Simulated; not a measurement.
Geometry optimisation of Rh(trop)3 (C₂₁H₁₅O₆Rh).

```yaml
crystal:
  periodic: [false, false, false]
  atoms:
    - {symbol: Rh, position_ang: [0.003320, 0.005420, -0.002270]}
    - {symbol: O, position_ang: [0.172460, 0.079690, 1.979180]}
    - {symbol: C, position_ang: [1.382720, 0.033460, 2.396390]}
    - {symbol: C, position_ang: [1.600210, 0.067560, 3.785120]}
    - {symbol: C, position_ang: [2.776750, 0.031540, 4.502020]}
    - {symbol: C, position_ang: [4.086180, -0.037630, 4.047750]}
    - {symbol: C, position_ang: [4.529600, -0.094920, 2.734020]}
    - {symbol: C, position_ang: [3.803410, -0.106500, 1.562650]}
    - {symbol: C, position_ang: [2.413470, -0.054410, 1.356420]}
    - {symbol: O, position_ang: [1.986150, -0.081610, 0.149080]}
    - {symbol: H, position_ang: [0.679650, 0.126350, 4.353040]}
    - {symbol: H, position_ang: [2.659730, 0.064720, 5.578830]}
    - {symbol: H, position_ang: [4.854220, -0.047910, 4.810040]}
    - {symbol: H, position_ang: [5.605000, -0.140040, 2.608250]}
    - {symbol: H, position_ang: [4.363660, -0.159900, 0.637070]}
    - {symbol: O, position_ang: [-1.978590, 0.170110, -0.078070]}
    - {symbol: C, position_ang: [-2.398210, 1.379650, -0.035100]}
    - {symbol: C, position_ang: [-3.786970, 1.594700, -0.082250]}
    - {symbol: C, position_ang: [-4.506450, 2.769720, -0.048630]}
    - {symbol: C, position_ang: [-4.055540, 4.079500, 0.034460]}
    - {symbol: C, position_ang: [-2.743430, 4.525010, 0.109220]}
    - {symbol: C, position_ang: [-1.570580, 3.801240, 0.124350]}
    - {symbol: C, position_ang: [-1.360810, 2.412300, 0.061240]}
    - {symbol: O, position_ang: [-0.152480, 1.987780, 0.088010]}
    - {symbol: H, position_ang: [-4.352440, 0.673320, -0.151120]}
    - {symbol: H, position_ang: [-5.582550, 2.650930, -0.096080]}
    - {symbol: H, position_ang: [-4.819410, 4.846010, 0.041650]}
    - {symbol: H, position_ang: [-2.620370, 5.600180, 0.165740]}
    - {symbol: H, position_ang: [-0.646720, 4.363030, 0.189940]}
    - {symbol: O, position_ang: [0.081510, -1.976090, -0.168170]}
    - {symbol: C, position_ang: [0.035010, -2.395790, -1.377560]}
    - {symbol: C, position_ang: [0.076410, -3.784750, -1.592300]}
    - {symbol: C, position_ang: [0.040550, -4.504340, -2.767190]}
    - {symbol: C, position_ang: [-0.038080, -4.053050, -4.077130]}
    - {symbol: C, position_ang: [-0.106550, -2.740640, -4.522780]}
    - {symbol: C, position_ang: [-0.120070, -1.567710, -3.799040]}
    - {symbol: C, position_ang: [-0.060190, -1.358050, -2.409940]}
    - {symbol: O, position_ang: [-0.088140, -0.149890, -1.985000]}
    - {symbol: H, position_ang: [0.142320, -4.350320, -0.670760]}
    - {symbol: H, position_ang: [0.082300, -5.580630, -2.648150]}
    - {symbol: H, position_ang: [-0.046810, -4.816910, -4.843640]}
    - {symbol: H, position_ang: [-0.158730, -2.617360, -5.598140]}
    - {symbol: H, position_ang: [-0.181490, -0.643750, -4.361150]}
basis:
  gaussian: {orbitals: def2-SVP, fitting: {mean_field: def2-universal-jkfit}}
hamiltonian: {xc: r2scan, dispersion: d4}
scf: {lower_state_search: "off"}
output: {orbitals: {seedname: orbitals}}
relax: {f_tol: 0.03, max_steps: 70}
```

```sh
$ dft run in.yaml --threads 2 --pin off --events-out ev --progress --plain --max-ram 22528MiB --backend cuda --devices 0, --max-vram 18GiB
```

It prints (some lines left out):

```
Functional definition: r2SCAN
  name "r2SCAN"
  cite "Furness, Kaplan, Ning, Perdew & Sun, J. Phys. Chem. Lett. 11, 8208 (2020) doi:10.1021/acs.jpclett.0c02405"
  cite "Furness, Kaplan, Ning, Perdew & Sun, J. Phys. Chem. Lett. 11, 9248 (2020) doi:10.1021/acs.jpclett.0c03077"
  parent r2scan
  parameter k0 = 0.174
  parameter k1 = 0.065
  parameter a1 = 4.9479
  exchange = r2scan_x(k0 = k0, k1 = k1, a1 = a1)
  correlation = r2scan_c
these checks for a lower state are left out or cut short: stability, starts, cluster_reference, orbital_swaps, neighbouring_geometries, increment
mean field -37270.39114789 eV, -1369.6616119065 hartree, gradient 7.1e-6 eV, S^2 0.000000; 0 other end points of the search recorded, 0 dependent functions left out
the calculation of the forces begins
relax step   1: F+E_penalty+E_count = -37270.94518128 eV  Δ(F+E_penalty+E_count) = +0.000e0 eV  max|allowed force component| = 5.521e-1 eV/Å  Δτ_max = 0.0000 Å  (23 SCF iters, accepted)
these checks for a lower state are left out or cut short: stability, starts, cluster_reference, orbital_swaps, neighbouring_geometries, increment
mean field -37270.53279695 eV, -1369.6668174135 hartree, gradient 1.4e-6 eV, S^2 0.000000; 0 other end points of the search recorded, 0 dependent functions left out
the calculation of the forces begins
relax step   2: F+E_penalty+E_count = -37271.08229859 eV  Δ(F+E_penalty+E_count) = -1.371e-1 eV  max|allowed force component| = 1.754e-1 eV/Å  Δτ_max = 0.0512 Å  (24 SCF iters, accepted)
these checks for a lower state are left out or cut short: stability, starts, cluster_reference, orbital_swaps, neighbouring_geometries, increment
mean field -37270.54414137 eV, -1369.6672343133 hartree, gradient 1.5e-6 eV, S^2 0.000000; 0 other end points of the search recorded, 0 dependent functions left out
the calculation of the forces begins
relax step   3: F+E_penalty+E_count = -37271.09275215 eV  Δ(F+E_penalty+E_count) = -1.045e-2 eV  max|allowed force component| = 4.500e-2 eV/Å  Δτ_max = 0.0148 Å  (25 SCF iters, accepted)
these checks for a lower state are left out or cut short: stability, starts, cluster_reference, orbital_swaps, neighbouring_geometries, increment
mean field -37270.54466512 eV, -1369.6672535605 hartree, gradient 1.5e-6 eV, S^2 0.000000; 0 other end points of the search recorded, 0 dependent functions left out
the calculation of the forces begins
relax step   4: F+E_penalty+E_count = -37271.09325275 eV  Δ(F+E_penalty+E_count) = -5.006e-4 eV  max|allowed force component| = 2.065e-2 eV/Å  Δτ_max = 0.0065 Å  (26 SCF iters, accepted)
Total energy: -37271.09328054 eV, -1369.6874148054 hartree
Atom 0 at     0.002027     0.003278    -0.001339 Å, force     0.000088     0.001106     0.002231 eV/Å
Atom 1 at     0.166704     0.042734     1.996530 Å, force    -0.012999     0.001544    -0.020138 eV/Å
Atom 2 at     1.388447     0.017992     2.410194 Å, force     0.006386    -0.000044     0.012518 eV/Å
Atom 3 at     1.614672     0.051648     3.805156 Å, force     0.005578    -0.000272    -0.003430 eV/Å
Atom 4 at     2.801141     0.026719     4.533364 Å, force    -0.001928     0.000744    -0.004920 eV/Å
Atom 5 at     4.125132    -0.035272     4.086619 Å, force     0.000901     0.000159     0.000825 eV/Å
Atom 6 at     4.560046    -0.087530     2.758272 Å, force    -0.004976    -0.000662    -0.001775 eV/Å
Atom 7 at     3.821654    -0.092150     1.577860 Å, force    -0.003406     0.000286     0.005554 eV/Å
Atom 8 at     2.425215    -0.042614     1.363938 Å, force     0.012561    -0.000248     0.006510 eV/Å
Atom 9 at     2.000954    -0.050878     0.145626 Å, force    -0.020061    -0.001477    -0.012934 eV/Å
Atom 10 at     0.680690     0.102669     4.374796 Å, force     0.001722    -0.000529     0.002886 eV/Å
Atom 11 at     2.670428     0.061938     5.620817 Å, force     0.000394     0.000393     0.003631 eV/Å
Atom 12 at     4.902064    -0.043645     4.857009 Å, force     0.000204     0.000180     0.000175 eV/Å
Atom 13 at     5.645934    -0.132656     2.617928 Å, force     0.003532    -0.000253     0.000316 eV/Å
Atom 14 at     4.382885    -0.138866     0.638573 Å, force     0.002633     0.000393     0.001697 eV/Å
Atom 15 at    -1.996053     0.164368    -0.041066 Å, force     0.019786    -0.013325    -0.001629 eV/Å
Atom 16 at    -2.411910     1.385397    -0.017999 Å, force    -0.012864     0.006304    -0.000080 eV/Å
Atom 17 at    -3.807040     1.609272    -0.059080 Å, force     0.003078     0.005853     0.000980 eV/Å
Atom 18 at    -4.537504     2.794369    -0.034745 Å, force     0.005163    -0.002014    -0.000501 eV/Å
Atom 19 at    -4.093486     4.118888     0.034883 Å, force    -0.000791     0.000936     0.000052 eV/Å
Atom 20 at    -2.766225     4.555933     0.096041 Å, force     0.001922    -0.005133     0.000203 eV/Å
Atom 21 at    -1.584459     3.819728     0.102386 Å, force    -0.005611    -0.003324    -0.000407 eV/Å
Atom 22 at    -1.367667     2.423933     0.047149 Å, force    -0.006554     0.013015     0.000167 eV/Å
Atom 23 at    -0.148564     2.001999     0.055694 Å, force     0.013140    -0.020648     0.001080 eV/Å
Atom 24 at    -4.374732     0.674443    -0.116048 Å, force    -0.002661     0.001715     0.001183 eV/Å
Atom 25 at    -5.624489     2.661867    -0.077016 Å, force    -0.003647     0.000370     0.000026 eV/Å
Atom 26 at    -4.865306     4.894410     0.042178 Å, force    -0.000167     0.000251     0.000082 eV/Å
Atom 27 at    -2.628122     5.641846     0.147123 Å, force    -0.000211     0.003555    -0.000328 eV/Å
Atom 28 at    -0.646433     4.382491     0.155510 Å, force    -0.001650     0.002755    -0.000666 eV/Å
Atom 29 at     0.044123    -1.994529    -0.163459 Å, force     0.001511     0.019570     0.013424 eV/Å
Atom 30 at     0.019040    -2.409795    -1.384629 Å, force    -0.000117    -0.012586    -0.007028 eV/Å
Atom 31 at     0.057976    -3.804892    -1.609081 Å, force    -0.000595     0.002599    -0.005908 eV/Å
Atom 32 at     0.032414    -4.534839    -2.794450 Å, force     0.000767     0.005233     0.001751 eV/Å
Atom 33 at    -0.036030    -4.090131    -4.118795 Å, force    -0.000046    -0.000712    -0.000854 eV/Å
Atom 34 at    -0.095044    -2.762575    -4.555259 Å, force    -0.000191     0.002096     0.005094 eV/Å
Atom 35 at    -0.100830    -1.581121    -3.818509 Å, force     0.000322    -0.005523     0.003020 eV/Å
Atom 36 at    -0.046678    -1.365006    -2.422586 Å, force    -0.000231    -0.006485    -0.012960 eV/Å
Atom 37 at    -0.056017    -0.146097    -1.999983 Å, force    -0.001031     0.012254     0.018876 eV/Å
Atom 38 at     0.114187    -4.373049    -0.674489 Å, force    -0.000943    -0.002564    -0.001754 eV/Å
Atom 39 at     0.072720    -5.621953    -2.662374 Å, force     0.000346    -0.003539    -0.000453 eV/Å
Atom 40 at    -0.044133    -4.861591    -4.894665 Å, force     0.000072    -0.000086    -0.000366 eV/Å
Atom 41 at    -0.145014    -2.623897    -5.641147 Å, force     0.000157    -0.000235    -0.003638 eV/Å
Atom 42 at    -0.152699    -0.642815    -4.380928 Å, force     0.000416    -0.001652    -0.002511 eV/Å
Dipole moment:    -0.001645    -0.002842     0.000740 e Å
Checks for a lower state left out: stability, starts, cluster_reference, orbital_swaps, neighbouring_geometries, increment
```

Run time 31 s (2 threads of AMD EPYC 7R13 on a shared host and a share (18 GiB) of an NVIDIA H100 80GB HBM3), peak host memory 1.1 GiB.

In the def2 sets Rh takes a core potential; there is no spin–orbit coupling. Single mean-field runs in def2-SVP are fitted with def2-universal-jkfit. The restricted singlet is unstable towards broken spin symmetry in Hartree–Fock (as tested in another run); at r2SCAN-D4/def2-SVP this wasn't settled.
